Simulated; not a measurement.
A short molecular-dynamics run on `[CH3][Ge]([CH3])([CH3])[Ge]([CH3])([CH3])[Ge]([CH3])([CH3])[CH3]`.

```yaml
crystal:
  periodic: [false, false, false]
  atoms:
    - {symbol: C, position_ang: [1.903889, -0.824418, 1.986044]}
    - {symbol: Ge, position_ang: [2.015929, -0.135361, 0.147084]}
    - {symbol: C, position_ang: [2.428728, -1.639427, -1.050048]}
    - {symbol: C, position_ang: [3.503698, 1.149294, 0.062986]}
    - {symbol: Ge, position_ang: [-0.081357, 0.908114, -0.499684]}
    - {symbol: C, position_ang: [-0.225291, 2.691928, 0.335101]}
    - {symbol: C, position_ang: [-0.121031, 1.165524, -2.457154]}
    - {symbol: Ge, position_ang: [-1.961359, -0.470583, 0.186145]}
    - {symbol: C, position_ang: [-1.619139, -2.361336, -0.234627]}
    - {symbol: C, position_ang: [-3.613044, 0.073319, -0.734183]}
    - {symbol: C, position_ang: [-2.252498, -0.313864, 2.124299]}
    - {symbol: H, position_ang: [2.867612, -1.265414, 2.288629]}
    - {symbol: H, position_ang: [1.130078, -1.604012, 2.066417]}
    - {symbol: H, position_ang: [1.655561, -0.020593, 2.696806]}
    - {symbol: H, position_ang: [1.628327, -2.395178, -1.025398]}
    - {symbol: H, position_ang: [2.542780, -1.294202, -2.089542]}
    - {symbol: H, position_ang: [3.370212, -2.123564, -0.743270]}
    - {symbol: H, position_ang: [3.624226, 1.548974, -0.956016]}
    - {symbol: H, position_ang: [3.332039, 1.995652, 0.746175]}
    - {symbol: H, position_ang: [4.446742, 0.658021, 0.353524]}
    - {symbol: H, position_ang: [-0.199546, 2.617798, 1.433176]}
    - {symbol: H, position_ang: [0.609499, 3.334315, 0.012477]}
    - {symbol: H, position_ang: [-1.168858, 3.180469, 0.044236]}
    - {symbol: H, position_ang: [-0.052359, 0.201448, -2.984185]}
    - {symbol: H, position_ang: [0.721284, 1.797002, -2.781714]}
    - {symbol: H, position_ang: [-1.058495, 1.658713, -2.759702]}
    - {symbol: H, position_ang: [-0.741625, -2.733510, 0.317154]}
    - {symbol: H, position_ang: [-2.487864, -2.978862, 0.046020]}
    - {symbol: H, position_ang: [-1.431624, -2.500919, -1.310891]}
    - {symbol: H, position_ang: [-3.862998, 1.122392, -0.511410]}
    - {symbol: H, position_ang: [-4.455613, -0.557851, -0.407403]}
    - {symbol: H, position_ang: [-3.508204, -0.030846, -1.825374]}
    - {symbol: H, position_ang: [-1.356932, -0.624395, 2.684591]}
    - {symbol: H, position_ang: [-3.094061, -0.953565, 2.436452]}
    - {symbol: H, position_ang: [-2.488707, 0.724939, 2.403284]}
basis:
  gaussian: {orbitals: "6-31G*"}
hamiltonian: {xc: {name: revPBE}}
md: {timestep: 1 fs, n_steps: 12, ensemble: nve, temperature: 1500, initial_velocities: maxwell_boltzmann, seed: 231}
scf: {omitted_lower_state_checks: [starts]}
```

```sh
$ dft run in.yaml --threads 4 --pin off --events-out ev --progress --plain --max-ram 6963MiB
```

```tsv
step	time (fs)	potential energy (eV)	kinetic (eV)	T (K)	conserved (eV)
0	0.0	-178206.1371	6.3984	1500	-178199.7387
1	1.0	-178205.6623	5.9551	1396	-178199.7071
2	2.0	-178204.6437	4.9823	1168	-178199.6614
3	3.0	-178203.7537	4.1078	963	-178199.6459
4	4.0	-178203.2589	3.6047	845	-178199.6542
5	5.0	-178203.0521	3.3848	794	-178199.6673
6	6.0	-178202.9189	3.2370	759	-178199.6819
7	7.0	-178202.6485	2.9640	695	-178199.6845
8	8.0	-178202.2589	2.6055	611	-178199.6534
9	9.0	-178202.2256	2.5953	608	-178199.6303
10	10.0	-178202.8319	3.1522	739	-178199.6796
11	11.0	-178203.3989	3.6756	862	-178199.7233
12	12.0	-178203.2844	3.5829	840	-178199.7015
```

Velocities are drawn at the set temperature; a run this short doesn't reach equilibrium.

The 6-31G sets use Cartesian d functions.

Frames (Å, forces in eV/Å):

```xyz
35
time=0.0 fs
C     1.904   -0.824    1.986    0.009   -0.147    0.363
Ge    2.016   -0.135    0.147   -0.039    0.039   -0.017
C     2.429   -1.639   -1.050    0.104   -0.304   -0.228
C     3.504    1.149    0.063    0.307    0.238   -0.009
Ge   -0.081    0.908   -0.500    0.003   -0.030    0.016
C    -0.225    2.692    0.335   -0.027    0.359    0.142
C    -0.121    1.166   -2.457   -0.011    0.073   -0.380
Ge   -1.961   -0.471    0.186    0.032    0.039   -0.027
C    -1.619   -2.361   -0.235    0.039   -0.382   -0.072
C    -3.613    0.073   -0.734   -0.337    0.091   -0.172
C    -2.252   -0.314    2.124   -0.079    0.017    0.385
H     2.868   -1.265    2.289    0.058   -0.028    0.034
H     1.130   -1.604    2.066   -0.021   -0.038    0.013
H     1.656   -0.021    2.697   -0.003    0.039    0.044
H     1.628   -2.395   -1.025   -0.023   -0.041   -0.004
H     2.543   -1.294   -2.090    0.012    0.012   -0.057
H     3.370   -2.124   -0.743    0.058   -0.039    0.006
H     3.624    1.549   -0.956    0.014    0.025   -0.057
H     3.332    1.996    0.746   -0.002    0.048    0.035
H     4.447    0.658    0.354    0.066   -0.017    0.015
H    -0.200    2.618    1.433   -0.001    0.005    0.058
H     0.609    3.334    0.012    0.036    0.047   -0.010
H    -1.169    3.180    0.044   -0.050    0.041   -0.011
H    -0.052    0.201   -2.984    0.004   -0.046   -0.036
H     0.721    1.797   -2.782    0.043    0.037   -0.032
H    -1.058    1.659   -2.760   -0.043    0.028   -0.031
H    -0.742   -2.734    0.317    0.027   -0.028    0.023
H    -2.488   -2.979    0.046   -0.051   -0.052    0.009
H    -1.432   -2.501   -1.311    0.001   -0.015   -0.057
H    -3.863    1.122   -0.511   -0.021    0.059    0.011
H    -4.456   -0.558   -0.407   -0.062   -0.030    0.011
H    -3.508   -0.031   -1.825   -0.002   -0.004   -0.059
H    -1.357   -0.624    2.685    0.028   -0.016    0.035
H    -3.094   -0.954    2.436   -0.052   -0.034    0.034
H    -2.489    0.725    2.403   -0.017    0.052    0.022
35
time=2.0 fs
C     1.919   -0.840    2.008   -0.928    2.675    0.428
Ge    2.030   -0.135    0.138   -0.920    0.349    0.943
C     2.411   -1.610   -1.056    1.044   -0.942   -1.432
C     3.500    1.139    0.089    2.208   -2.662    1.291
Ge   -0.095    0.901   -0.508    0.451    0.324    0.539
C    -0.233    2.702    0.333   -1.315    0.385   -0.920
C    -0.105    1.166   -2.445   -0.048    2.566    0.519
Ge   -1.957   -0.470    0.192   -0.757    0.424   -0.224
C    -1.614   -2.336   -0.243   -2.174   -2.298   -0.357
C    -3.627    0.067   -0.750   -0.478    1.869    0.030
C    -2.260   -0.316    2.121   -0.300   -0.935    1.683
H     2.865   -1.257    2.315    0.578   -0.349    0.418
H     1.096   -1.535    2.098   -0.340   -0.611    0.207
H     1.642    0.111    2.669    0.666   -1.808   -0.975
H     1.608   -2.363   -0.975    0.065   -0.062    0.171
H     2.466   -1.381   -2.213    0.400   -0.224    2.078
H     3.370   -2.064   -0.597   -0.981    0.305   -1.187
H     3.452    1.486   -0.904    0.764    0.751   -1.671
H     3.510    1.943    0.779   -0.471    1.186    0.948
H     4.490    0.524    0.377   -1.681    1.185   -1.113
H    -0.074    2.593    1.397   -0.874    0.044    0.887
H     0.585    3.335    0.080    1.283    0.623   -0.850
H    -1.152    3.293   -0.045    0.834   -0.934    1.095
H    -0.103    0.220   -2.913    0.043   -1.175   -1.167
H     0.751    1.843   -2.721   -0.343   -0.765   -0.055
H    -1.021    1.771   -2.645    0.179   -0.523   -0.298
H    -0.805   -2.672    0.353    1.562   -0.343    0.754
H    -2.463   -3.102    0.144    1.243    1.711   -1.105
H    -1.359   -2.568   -1.317   -0.388    0.237    0.722
H    -3.969    1.168   -0.565    0.893   -1.357   -0.329
H    -4.487   -0.494   -0.360   -0.048   -0.531   -0.294
H    -3.456   -0.066   -1.845   -0.446   -0.050    0.434
H    -1.354   -0.711    2.721   -1.097    0.888   -0.646
H    -3.139   -0.959    2.464    0.763    0.378   -0.512
H    -2.573    0.718    2.404    0.612   -0.332   -0.011
35
time=4.0 fs
C     1.931   -0.848    2.032   -1.250    2.903   -0.089
Ge    2.044   -0.134    0.130   -1.786    0.505    1.820
C     2.397   -1.583   -1.066    0.915   -1.680   -1.358
C     3.503    1.121    0.119    2.413   -1.484    0.738
Ge   -0.109    0.894   -0.516    0.861    0.603    1.077
C    -0.245    2.713    0.328   -0.069    0.742   -0.741
C    -0.089    1.174   -2.432   -0.448    2.351    0.418
Ge   -1.953   -0.470    0.197   -1.413    0.746   -0.380
C    -1.616   -2.317   -0.252   -1.188   -3.562    0.597
C    -3.643    0.067   -0.765   -0.607    1.941    0.334
C    -2.268   -0.322    2.123   -0.662   -1.151    1.814
H     2.882   -1.261    2.357    0.195   -0.264    0.405
H     1.051   -1.488    2.136    0.133   -0.478    0.250
H     1.653    0.176    2.606    0.834   -2.174   -0.781
H     1.591   -2.333   -0.918    0.178    0.068    0.217
H     2.404   -1.474   -2.260    0.750    0.091    2.503
H     3.334   -1.995   -0.496   -0.974    0.089   -1.848
H     3.308    1.449   -0.908    1.370    0.560   -0.315
H     3.670    1.930    0.842   -0.819    0.253   -0.061
H     4.473    0.433    0.361   -1.683    1.404   -1.403
H     0.018    2.571    1.391   -1.523    0.217    0.419
H     0.605    3.356    0.116    0.879    0.080   -0.988
H    -1.106    3.371   -0.095    0.622   -1.198    1.537
H    -0.152    0.199   -2.884    0.035   -0.230   -1.067
H     0.770    1.860   -2.663   -0.167   -1.004   -0.276
H    -0.977    1.864   -2.542    0.268   -0.966   -0.598
H    -0.815   -2.621    0.414    1.106    0.043    0.159
H    -2.395   -3.164    0.201    1.007    2.171   -1.495
H    -1.301   -2.627   -1.298   -0.514    0.459    0.847
H    -4.042    1.165   -0.630    1.296   -1.323   -0.315
H    -4.519   -0.450   -0.324    0.262   -0.723   -0.603
H    -3.421   -0.102   -1.849   -0.744   -0.111    0.500
H    -1.389   -0.765    2.734   -1.008    1.211   -0.624
H    -3.157   -0.952    2.473    0.752    0.229   -0.705
H    -2.635    0.700    2.404    0.978   -0.318    0.012
35
time=6.0 fs
C     1.940   -0.847    2.055   -0.851    1.123   -0.815
Ge    2.056   -0.133    0.122   -2.570    0.586    2.384
C     2.386   -1.561   -1.080    0.030   -2.000   -0.231
C     3.514    1.099    0.151    1.437    0.793   -0.396
Ge   -0.122    0.888   -0.524    1.173    0.767    1.598
C    -0.257    2.726    0.320    2.525    0.577    0.102
C    -0.074    1.189   -2.417   -1.090    0.332   -0.136
Ge   -1.950   -0.469    0.202   -1.874    0.920   -0.510
C    -1.621   -2.310   -0.260    0.873   -3.328    2.111
C    -3.661    0.073   -0.779   -0.318    0.637    0.775
C    -2.278   -0.331    2.130   -1.003   -0.621    0.679
H     2.906   -1.275    2.413   -0.660    0.073    0.073
H     1.012   -1.459    2.184    0.841   -0.137    0.160
H     1.694    0.162    2.515    0.537   -0.958    0.172
H     1.580   -2.300   -0.854    0.183    0.176    0.159
H     2.371   -1.564   -2.216    0.909    0.478    1.158
H     3.264   -1.923   -0.463    0.022   -0.521   -1.663
H     3.217    1.434   -0.923    1.954    0.290    1.271
H     3.798    1.927    0.903   -1.311   -0.793   -1.109
H     4.395    0.393    0.292   -0.368    0.689   -1.120
H     0.052    2.557    1.400   -1.819    0.461   -0.363
H     0.657    3.379    0.116   -0.287   -0.854   -0.702
H    -1.039    3.406   -0.087   -0.492   -0.551    1.174
H    -0.199    0.172   -2.894    0.211    1.419   -0.399
H     0.783    1.841   -2.616    0.529   -0.616   -0.570
H    -0.924    1.921   -2.462   -0.061   -0.887   -0.885
H    -0.783   -2.569    0.480   -0.008    0.453   -0.946
H    -2.289   -3.145    0.203   -0.097    1.435   -1.115
H    -1.261   -2.668   -1.248   -0.283    0.471    0.152
H    -4.067    1.114   -0.707    1.009    0.019   -0.105
H    -4.541   -0.433   -0.311    0.503   -0.751   -0.731
H    -3.414   -0.143   -1.835   -0.753   -0.245    0.085
H    -1.461   -0.774    2.725    0.223    0.781    0.148
H    -3.148   -0.936    2.456   -0.070   -0.378   -0.524
H    -2.661    0.671    2.405    0.955    0.161    0.119
35
time=8.0 fs
C     1.945   -0.842    2.075   -0.027   -2.011   -1.960
Ge    2.067   -0.131    0.116   -3.102    0.647    2.662
C     2.374   -1.546   -1.095   -1.240   -1.526    2.119
C     3.528    1.079    0.182   -0.577    2.750   -1.183
Ge   -0.135    0.882   -0.531    1.357    0.870    2.054
C    -0.261    2.741    0.313    4.283   -0.540    0.652
C    -0.063    1.205   -2.403   -1.164   -0.920   -0.543
Ge   -1.948   -0.468    0.207   -2.161    0.931   -0.670
C    -1.623   -2.312   -0.261    3.298   -0.315    1.989
C    -3.679    0.080   -0.791    0.575   -1.486    1.017
C    -2.291   -0.342    2.140   -1.285    0.206   -0.889
H     2.905   -1.286    2.472   -0.939    0.240   -0.206
H     1.004   -1.436    2.238    0.947   -0.023    0.070
H     1.755    0.116    2.432   -0.144    2.030    1.555
H     1.576   -2.261   -0.783    0.060    0.137   -0.019
H     2.371   -1.637   -2.133    0.788    0.483   -2.117
H     3.196   -1.871   -0.491    1.673   -1.284   -0.608
H     3.199    1.430   -0.894    1.928    0.364    1.491
H     3.878    1.896    0.924   -1.352   -0.935   -1.097
H     4.306    0.377    0.180    2.021   -1.052   -0.706
H     0.019    2.560    1.397   -1.545    0.517   -0.447
H     0.700    3.371    0.089   -0.884   -1.147   -0.389
H    -0.991    3.421   -0.036   -1.854    0.628    0.349
H    -0.239    0.195   -2.920    0.343    1.785   -0.079
H     0.816    1.799   -2.590    0.948   -0.208   -0.692
H    -0.873    1.945   -2.415   -0.579   -0.289   -1.042
H    -0.750   -2.500    0.512   -0.511    0.376   -1.337
H    -2.191   -3.076    0.166   -2.405   -1.317    0.534
H    -1.232   -2.692   -1.194    0.131    0.326   -0.867
H    -4.055    1.067   -0.787    0.175    2.049    0.077
H    -4.545   -0.445   -0.325    0.405   -0.625   -0.554
H    -3.434   -0.194   -1.818   -0.535   -0.373   -0.378
H    -1.523   -0.755    2.723    1.738   -0.071    1.181
H    -3.142   -0.936    2.420   -0.984   -0.926   -0.194
H    -2.650    0.648    2.411    0.621    0.713    0.227
35
time=10.0 fs
C     1.951   -0.843    2.089    0.092   -1.498   -2.052
Ge    2.077   -0.129    0.111   -3.194    0.702    2.832
C     2.359   -1.536   -1.103   -1.206   -1.279    2.180
C     3.542    1.067    0.209   -0.138    0.888   -1.724
Ge   -0.147    0.876   -0.537    1.415    0.946    2.383
C    -0.252    2.754    0.308    2.918   -0.545   -0.155
C    -0.055    1.219   -2.390   -0.189   -0.302   -0.766
Ge   -1.947   -0.467    0.212   -2.358    0.890   -0.877
C    -1.615   -2.316   -0.255    3.836    1.177    1.245
C    -3.696    0.084   -0.800    0.967   -1.413    0.632
C    -2.309   -0.352    2.147   -0.666   -0.129   -0.533
H     2.871   -1.288    2.524   -0.329    0.062   -0.208
H     1.030   -1.414    2.295    0.269   -0.173    0.075
H     1.813    0.141    2.405   -0.217    1.978    1.507
H     1.574   -2.217   -0.714   -0.094   -0.104   -0.306
H     2.402   -1.692   -2.124    0.432    0.378   -2.534
H     3.189   -1.867   -0.544    2.069   -1.401   -0.029
H     3.253    1.441   -0.810    1.211    0.866    0.362
H     3.907    1.832    0.906   -0.647   -0.031    0.098
H     4.287    0.327    0.041    1.684   -0.541   -0.240
H    -0.073    2.583    1.379   -0.784    0.288    0.312
H     0.710    3.321    0.047   -0.693   -0.726   -0.145
H    -1.009    3.456    0.030   -1.327    0.303    0.082
H    -0.265    0.283   -2.951    0.233    0.735   -0.326
H     0.882    1.747   -2.589    0.234   -0.280   -0.477
H    -0.844    1.959   -2.408   -0.709    0.323   -1.014
H    -0.736   -2.418    0.494   -0.422   -0.082   -0.946
H    -2.181   -3.054    0.147   -2.987   -2.351    1.230
H    -1.199   -2.703   -1.170    0.142    0.345   -1.073
H    -4.034    1.090   -0.866    0.053    1.510    0.171
H    -4.534   -0.480   -0.359    0.003   -0.327   -0.144
H    -3.476   -0.258   -1.815   -0.280   -0.244   -0.341
H    -1.524   -0.735    2.761    1.080   -0.069    0.674
H    -3.171   -0.968    2.375   -0.644   -0.536   -0.056
H    -2.616    0.651    2.424    0.247    0.636    0.164
35
time=12.0 fs
C     1.957   -0.849    2.097   -0.181    2.131   -1.438
Ge    2.085   -0.127    0.108   -2.902    0.798    2.912
C     2.340   -1.530   -1.105    1.220   -2.378   -0.226
C     3.555    1.057    0.230    1.386   -3.093   -2.669
Ge   -0.158    0.871   -0.541    1.371    1.010    2.537
C    -0.234    2.766    0.303   -0.685   -0.142   -0.538
C    -0.048    1.232   -2.380    0.603    1.368   -0.783
Ge   -1.947   -0.464    0.216   -2.540    0.839   -1.060
C    -1.596   -2.318   -0.246    0.586   -1.479    0.987
C    -3.710    0.083   -0.806    0.896    0.114   -0.358
C    -2.328   -0.363    2.152    0.177   -0.589    0.840
H     2.826   -1.289    2.568    0.673   -0.264   -0.011
H     1.065   -1.399    2.355   -0.632   -0.336    0.119
H     1.862    0.233    2.433   -0.048   -1.044    0.468
H     1.569   -2.177   -0.656   -0.183   -0.479   -0.595
H     2.448   -1.731   -2.202   -0.292    0.823    0.610
H     3.255   -1.914   -0.601    0.198   -0.508   -0.564
H     3.353    1.487   -0.715    0.249    1.604   -1.535
H     3.913    1.768    0.894    0.484    1.287    1.908
H     4.329    0.259   -0.105   -0.126    1.340    0.945
H    -0.194    2.616    1.373    0.064    0.025    0.789
H     0.697    3.245   -0.002    0.408    0.294   -0.092
H    -1.074    3.500    0.099    0.458   -0.934   -0.147
H    -0.284    0.397   -2.995   -0.089   -0.903   -0.961
H     0.957    1.685   -2.607   -0.783   -0.293   -0.123
H    -0.840    1.983   -2.439   -0.080    0.376   -0.768
H    -0.735   -2.340    0.442    0.429   -0.689    0.212
H    -2.275   -3.111    0.169    0.019    0.656   -0.313
H    -1.162   -2.700   -1.185   -0.377    0.555   -0.317
H    -4.010    1.167   -0.937    0.344   -0.883    0.455
H    -4.523   -0.527   -0.399   -0.366    0.107    0.269
H    -3.528   -0.331   -1.823   -0.039    0.197    0.101
H    -1.487   -0.718    2.824   -0.634    0.232   -0.638
H    -3.222   -1.019    2.328    0.438    0.414    0.067
H    -2.572    0.676    2.444   -0.045   -0.156   -0.086
```

Run time 2.5 min (4 threads of Arm Neoverse V1 on a shared host), peak host memory 0.74 GiB.
